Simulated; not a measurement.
Species: Np8+. Configuration: [Hg] 5f1 6p4 (the NIST ground configuration). All-electron calculation, non-relativistic Kohn-Sham, TPSS, spin-polarised, spherical densities, point nucleus; open shells are filled with parallel spins first (spin-orbit coupling, left out, can overturn this in heavy ions); meta-GGA in the generalised Kohn-Sham scheme; relativity is left out, which matters for an element this heavy. Program: a radial shooting solver on a logarithmic mesh with Libxc functionals.

Radial electron density D(r) = 4 pi r^2 rho(r):

r (bohr)  D(r) (e/bohr)    spin D(r)
0.001983          19.86   -0.0000138
0.00229           25.02  -0.00000568
0.002645          31.24    0.0000134
0.003055          38.62    0.0000521
0.003528          47.19     0.000125
0.004107          57.46     0.000266
0.004743          68.16     0.000502
0.005477          79.43     0.000899
0.006326          90.72      0.00155
0.007306          101.3      0.00261
0.008437          110.3      0.00426
0.009744          116.9      0.00678
0.01125           120.3       0.0105
0.013             120.6       0.0159
0.01513           118.0       0.0236
0.01747           114.4       0.0331
0.02018           112.1       0.0445
0.0233            113.7       0.0566
0.02691           121.0       0.0673
0.03108           134.1       0.0735
0.0359            150.3       0.0715
0.04146           165.1       0.0586
0.04788           173.1       0.0361
0.05574           170.9       0.0104
0.06437           161.2    -0.000821
0.07434           151.1       0.0172
0.08585           148.5       0.0711
0.09915           155.8        0.148
0.1145            166.2        0.214
0.1322            167.6        0.239
0.1527            153.1        0.233
0.1764            129.2        0.249
0.2053            111.6        0.351
0.2371            112.7        0.489
0.2739            123.0        0.528
0.3163            124.1        0.362
0.3653            105.5       0.0893
0.4218            75.49      0.00153
0.4872            50.95        0.299
0.5626            40.62        0.840
0.6498            39.26         1.22
0.7564            36.44         1.23
0.8736            28.64         1.12
1.009             19.51         1.30
1.165             13.03         1.86
1.346             9.611         2.36
1.554             7.321         2.33
1.795             4.923         1.75
2.073             2.613        0.979
2.394             1.035        0.394
2.787            0.2778        0.106
3.218           0.05529       0.0212
3.717          0.007281      0.00278
4.293         0.0006022     0.000226

D(r) has 4 maxima, at r = 0.0122, 0.0502, 0.125, 0.299 bohr, and minima at 0.0207, 0.0831, 0.219 bohr, inside which lie 1.90, 11.47, 30.93 electrons.

The calculation behind this took 0.24 s of wall time on one thread (processor not recorded).
